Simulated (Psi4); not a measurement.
C₂H₇O, charge +1, singlet, geometry from GFN2-xTB.

Here is a job for Psi4.
```
memory 2 GB

molecule {
1 1
  C     1.10967298    0.54922356    0.04860559
  O     0.03350020   -0.26768774   -0.47828916
  C    -1.16420259   -0.25473849    0.33929896
  H     1.40258613    0.23749568    1.05185818
  H     0.76404907    1.58231963    0.06944989
  H     1.95603381    0.47188039   -0.63243928
  H     0.34834441   -1.19130007   -0.56990702
  H    -1.90557419   -0.89344774   -0.13876942
  H    -1.53957651    0.76783903    0.36394651
  H    -0.96668669   -0.60019546    1.35474718
}

set basis sto-3g

energy('dlpno-mp2')
print_variables()
```

Task: Predict the MP2 correlation energy from DLPNO-MP2/STO-3G (Psi4).

Result: -0.1513 Eh

Task: What total energy does DLPNO-MP2/STO-3G give?

Result: -152.672643 Ha

Task: Estimate the number of basis functions that DLPNO-MP2/STO-3G returns for this input.

Result: 22
